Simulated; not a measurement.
All-electron atom: Be III in [He] (the NIST ground configuration). Method: non-relativistic Kohn-Sham, PBE, spin-polarised, spherical densities, point nucleus; computed with a radial shooting solver on a logarithmic mesh with Libxc functionals.

X-ray form factor f0, the Fourier transform of the density (f0(0) = 2):

sin(theta)/lambda (1/angstrom),f0 (electrons)
0.05,1.991
0.1,1.966
0.15,1.924
0.2,1.868
0.25,1.799
0.3,1.721
0.4,1.544
0.5,1.356
0.6,1.172
0.8,0.847
1,0.600
1.25,0.389
1.5,0.255
2,0.117

Run time: the calculation behind this needed 0.31 s of wall time on one thread (processor not recorded).
